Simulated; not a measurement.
Species: AlH (charge 0, triplet). 
Coordinates optimised at B3LYP-D3(BJ)/def2-TZVP:
SMILES: [AlH]
```xyz
2

Al     0.0000     0.0000    -0.1147
H      0.0000     0.0000     1.4914
```
Charge 0, spin multiplicity 3.

Property: vertical electron affinity (to the doublet state of charge -1; a negative value means that the extra electron is unbound and the number depends on the basis; each state is the SCF solution reached for its spin; for the doublet the Hartree-Fock reference is unstable and T1 is 0.031), in eV. Cores are frozen in MP2, double hybrids, RPA and coupled cluster. Open shells: UHF or UKS. Spin-orbit coupling is left out. No relativistic terms. Anions need diffuse functions: plain sets have none, and the def2-D sets add few, on some elements no p functions. 

```csv
level,program,vertical electron affinity (eV)
RI-HF/aug-cc-pV(Q+d)Z,unnamed code,0.99
SVWN5/def2-TZVPD,unnamed code,(withheld)
r2SCAN/def2-TZVPD,unnamed code,(withheld)
B3LYP/def2-TZVPD,unnamed code,1.86
wB97M-V/def2-TZVPD,unnamed code,(withheld)
wB97X-V/def2-TZVPD,unnamed code,1.82
B2PLYP/def2-TZVPD,unnamed code,1.73
CCSD/aug-cc-pV(D+d)Z,unnamed code,1.90
CCSD/aug-cc-pV(T+d)Z,unnamed code,1.97
```

Q: Fill in the missing entries.

A: 
- SVWN5/def2-TZVPD, vertical electron affinity (eV): 1.87
- r2SCAN/def2-TZVPD, vertical electron affinity (eV): 1.67
- wB97M-V/def2-TZVPD, vertical electron affinity (eV): 1.83
